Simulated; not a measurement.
The numbers below are computed, except where a source is named.
Effect of the nuclear size on the lawrencium ion Lr3+, [Rn] 5f14. Level of theory: Dirac Kohn-Sham, relativistic LDA (MacDonald-Vosko exchange, VWN5 correlation), spin-unpolarised, spherical densities, finite nucleus; Fermi nuclear charge, rms radius 5.95 fm (a radial shooting solver on a logarithmic mesh with Libxc functionals). The rms radius is varied about that value; shifts are against it.

rms radius (fm)  total energy shift (eV)  density at nucleus (e/bohr^3)  1s1/2 shift (meV)  2s1/2 shift (meV)  5p1/2 shift (meV)  6s1/2 shift (meV)  6p1/2 shift (meV)  5f7/2 shift (meV)  7s1/2 (empty) shift (meV)
4.9653                              -328                      1.763e+07            -121000             -23100              -50.2              -89.3              -7.87               6.53                      -14.5
5.5302                              -141                      1.627e+07             -52100              -9930              -21.6              -38.4              -3.39               2.81                      -6.23
5.9465                                 0                      1.542e+07              0.000              0.000              0.000              0.000              0.000              0.000                      0.000
6.4282                               166                      1.455e+07              61500              11700               25.6               45.2               4.02              -3.32                       7.34
6.785                                292                      1.397e+07             108000              20500               45.0               79.3               7.06              -5.81                       12.9

Slopes of the eigenvalues against <r^2> in GHz/fm^2, as finite differences over the two radii next to the reference (eigenvalue slopes, not the field-shift constants of lines): 1s1/2 2560000, 2s1/2 487000, 5p1/2 1060, 6s1/2 1880, 6p1/2 167, 5f7/2 -138, 7s1/2 (empty) 305.

Time and hardware: 5 timed runs behind this took 0.27 s of wall time each, on one thread (processor not recorded).
